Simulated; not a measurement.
Reactions of C₂H₆OSi (`CC[Si]O`).

Calculated with an electronic-structure code (gas phase, PBE0-D4/def2-TZVP geometries, no zero-point term in ΔE). CCSD(T)/CBS is the MP2 limit (def2-TZVPP, def2-QZVPP) plus CCSD(T) − MP2 in def2-TZVPP, frozen cores. This one scheme is used for every species, atoms too. No spin–orbit coupling; open shells (•) take unrestricted orbitals. Spin–orbit coupling would lower the free atoms: a little for C, O, Si. Elements past krypton have def2 core potentials. Bonds to Te are less sure, by a few kJ/mol each and by 10 to 20 or more in all where they break to atoms, as the def2 sets lack core-valence functions. One conformer a species, not always the lowest.

Order these by ΔE at CCSD(T)/CBS, lowest first. (Best estimate.)
A. `CC[Si]O` + `C[SiH](O)F` → `CCO[SiH](C)F` + `O[SiH]`
B. `CC[Si]O` + `O[SiH3]` → `CC[Si]O[SiH3]` + H₂O
C. `CC[Si]O` + `N[SiH2]F` → `CN[SiH2]F` + `C[Si]O`
D. `CC[Si]O` + HCl → `O[Si]Cl` + `CC`
E. `CC[Si]O` + `CC(C)[Te]B(O)O` → `CC(C)[Si]O` + `CC[Te]B(O)O`
F. `CC[Si]O` → 2 C• + 6 H• + O• + Si•
G. `CC[Si]O` → `C1C[SiH2]O1`
H. `CC[Si]O` → `CO[Si]C`

D (-161.8 kJ/mol), B (-11.9 kJ/mol), G (+2.9 kJ/mol), E (+13.3 kJ/mol), C (+29.9 kJ/mol), H (+45.4 kJ/mol), A (+81.1 kJ/mol), F (+3781.4 kJ/mol).

Largest T1 diagnostic: 0.016, for `O[SiH]`.

Wall times of runs on species here: PBE0-D4/def2-TZVP vibrational analysis (16 runs), 0.8 s to 3.2 min each. They ran on 2 to 4 threads of AMD EPYC 7R13 or Arm Neoverse V2 (where recorded), plus one NVIDIA H100 GPU for one of the runs. Some shared hosts and GPUs; development build.
